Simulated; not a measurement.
The protactinium ion Pa23+, configuration [Xe] 4f14. All-electron calculation, Dirac Kohn-Sham, PBE, spin-unpolarised, spherical densities, point nucleus. Program: a radial shooting solver on a logarithmic mesh with Libxc functionals.

Unscreened Slater integrals over Kohn-Sham orbitals (cm^-1). Large and small components are both included.

integral          value
F0(5p3/2,5p3/2)  271740
F2(5p3/2,5p3/2)  146820
F0(5p3/2,5p1/2)  282410
G2(5p3/2,5p1/2)  145080
F0(5p3/2,5s1/2)  285730
G1(5p3/2,5s1/2)  185380
F0(5p3/2,4f7/2)  332710
F2(5p3/2,4f7/2)  107510
G2(5p3/2,4f7/2)   32802
G4(5p3/2,4f7/2)   30670
F0(5p1/2,5p1/2)  295340
F0(5p1/2,5s1/2)  299320
G1(5p1/2,5s1/2)  207290
F0(5p1/2,4f7/2)  356130
G4(5p1/2,4f7/2)   38529
F0(5s1/2,5s1/2)  303540
F0(5s1/2,4f7/2)  363630
G3(5s1/2,4f7/2)   43465
F0(4f7/2,4f7/2)  557540
F2(4f7/2,4f7/2)  288720
F4(4f7/2,4f7/2)  186710
F6(4f7/2,4f7/2)  136040

The calculation behind this took 0.15 s on one thread (processor not recorded).
